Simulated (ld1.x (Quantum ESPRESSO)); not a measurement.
radon (Rn): one change to a TM potential, before and after

```json
{"Element": "Rn (Z = 86)", "Generator": "ld1.x (Quantum ESPRESSO) 7.5", "Type": "norm-conserving Troullier–Martins (Kleinman–Bylander form)", "Functional": "BLYP", "Relativity": "scalar-relativistic", "Frozen core": "[Xe] 4f14", "Valence charge": "18", "Reference configuration": "5d10 6s2 6p6", "Partial waves": "6s (bound): rc 1.60 bohr; 6p (bound): rc 1.75 bohr; 5d (bound): rc 1.05 bohr", "Local potential": "all-electron potential smoothed inside 1.40 bohr (lloc = -1)", "Core correction": "Bessel-smoothed model core, default radius (core density twice the valence density)"}
```

Change: all radii but the core radius scaled by about 0.75 (s 1.20, p 1.30, d 0.78 bohr); local potential all-electron potential smoothed inside 1.04 bohr (lloc = -1).

Cutoffs: the cutoffs (Ry, on a coarse ladder) from which the occupation-weighted sum of valence levels, in a spherical-Bessel basis at the reference potential, stays within 10 and 1 mRy of its value at 400 Ry; they do not see the model core or the augmentation charge, which bear on the density cutoff. Errors are all-electron minus pseudo energies relative to the spin-unpolarised reference configuration.

Problem. Predict the effect on cutoff, ghosts and configuration errors.

Solution. Both files keep a bound ghost (p, s); of the 7 tests that both files solve, the error grows in 4 and shrinks in 1 by more than 15 % and 0.3 meV (median size 21.3 → 37.8 meV).

| quantity | base | changed |
| --- | --- | --- |
| cutoff, loose | 110 Ry | over 300 Ry |
| cutoff, tight | 180 Ry | over 300 Ry |
| loose cutoff by channel (10 mRy a level) | s 30 Ry, p 30 Ry, d 55 Ry | s 160 Ry, p 230 Ry, d 300 Ry |
| bound ghosts | s, p | s, p |
| error for 5d10 6s2 6p5, meV [ΔE 11.57 eV] | -7.5 | -9.0 |
| error for 5d10 6s2 6p4, meV [ΔE 31.79 eV] | -21 | -38 |
| error for 5d10 6s2 6p3, meV [ΔE 61.36 eV] | -39 | -104 |
| error for 5d10 6s2 6p2, meV [ΔE 100.87 eV] | -53 | -228 |
| error for 5d10 6s2 6p5.5, meV [ΔE 4.76 eV] | -2.9 | -2.9 |
| error for 5d9 6s2 6p6, meV [ΔE 53.03 eV] | -329 | -115 |
| error for 5d10 6s1 6p6, meV [ΔE 26.59 eV] | -20 | -22 |

 A true bound ghost makes a file unfit for plane-wave use even where its test errors are small: the radial tests pick states by their node count and pass the ghost by.

Cost: of two timed runs behind this, the shorter needed 2.4 s of wall time and the longer 2.6 s, on one thread (processor not recorded).
